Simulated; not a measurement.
Saddle point of CH$_{7}$GaO$_{2}$, singlet (CH₅GaO₂ ([CH3][Ga]([OH])[OH]) + H₂ → GaH₃O₂ ([OH][GaH][OH]) + CH₄; bonds formed: Ga1–H6, C2–H5; bonds broken: Ga1–C2, H5–H6), PBE0-D4/def2-TZVP structure:

```json
{"atom": "Ga1", "x (Å)": "-0.4235", "y (Å)": "-0.5482", "z (Å)": "0.1028"}
{"atom": "C2", "x (Å)": "0.6843", "y (Å)": "1.2637", "z (Å)": "-0.1731"}
{"atom": "O3", "x (Å)": "-2.1193", "y (Å)": "-0.1874", "z (Å)": "-0.3138"}
{"atom": "O4", "x (Å)": "-0.0101", "y (Å)": "-1.5139", "z (Å)": "1.5503"}
{"atom": "H5", "x (Å)": "0.7514", "y (Å)": "-0.0160", "z (Å)": "-0.9527"}
{"atom": "H6", "x (Å)": "0.5559", "y (Å)": "-1.0392", "z (Å)": "-1.2997"}
{"atom": "H7", "x (Å)": "1.4669", "y (Å)": "1.5052", "z (Å)": "-0.9024"}
{"atom": "H8", "x (Å)": "-0.1338", "y (Å)": "1.9676", "z (Å)": "-0.3370"}
{"atom": "H9", "x (Å)": "1.1268", "y (Å)": "1.3913", "z (Å)": "0.8172"}
{"atom": "H10", "x (Å)": "-2.7268", "y (Å)": "-0.8487", "z (Å)": "0.0239"}
{"atom": "H11", "x (Å)": "0.8284", "y (Å)": "-1.9742", "z (Å)": "1.4844"}
```

Energies are electronic, without zero-point energy. Barriers and step energies count from the start structure reached by relaxing down the imaginary mode; all methods use the PBE0-D4 structures, on which another method's saddle can fall below an end. Basis: def2-TZVPP, with def2-QZVPP for the basis limit; cores frozen in the correlated methods. Filled d shells of the heavier atoms are correlated. The def2 sets are not built for correlating such inner shells, so the correlated values are less sure here. B3LYP uses VWN-RPA correlation. Extrapolation: Hartree–Fock as exp(−7.88 √X), correlation as X^−2.97.

| method | barrier (eV) | step energy (eV) |
| --- | --- | --- |
| SPW92 | 1.497 | -0.377 |
| PBE-D4 | 1.845 | -0.343 |
| BLYP-D4 | 2.065 | -0.358 |
| r2SCAN-D4 | ? | -0.369 |
| B97M-V | 1.893 | -0.515 |
| PBE0-D4 | 1.917 | -0.372 |
| B3LYP-D4 | 2.097 | -0.388 |
| r2SCAN0-D4 | 1.950 | -0.384 |
| BHLYP-D4 | 2.195 | -0.434 |
| CAM-B3LYP-D4 | ? | -0.414 |
| wB97X-V | 2.107 | -0.384 |
| wB97M-V | 2.105 | -0.373 |
| B2PLYP | 2.142 | -0.371 |
| PBE-QIDH | ? | -0.359 |
| RPA on PBE | 2.110 | -0.350 |
| HF | 2.539 | -0.529 |
| MP2 | 2.133 | -0.293 |
| CCSD | 2.174 | -0.380 |
| CCSD(T) | 2.110 | -0.349 |

Fill in the withheld barriers. (To be estimated.)

By the calculation: CAM-B3LYP-D4 2.105; r2SCAN-D4 1.881; PBE-QIDH 2.023 eV. Each is the energy of the saddle less that of the start structure, by the same method.

For comparison, the barrier by CCSD(T) at an estimated basis limit (MP2 extrapolated from triple and quadruple zeta, plus CCSD(T) − MP2 in triple zeta) is 2.133 eV.

T1 diagnostic: at most 0.014.

Labels in which every atom is bracketed show which atoms are joined, not bond orders.

For scale, one of the runs: CCSD(T)/def2-TZVPP, 239 basis functions, launched by `dft run in.yaml --threads 8 --pin off --events-out ev --progress --plain --max-ram 19148MiB`. The run took 2.4 min on 8 CPU threads of an Arm Neoverse N1 (shared host), with 4.8 GiB of host memory at its peak.
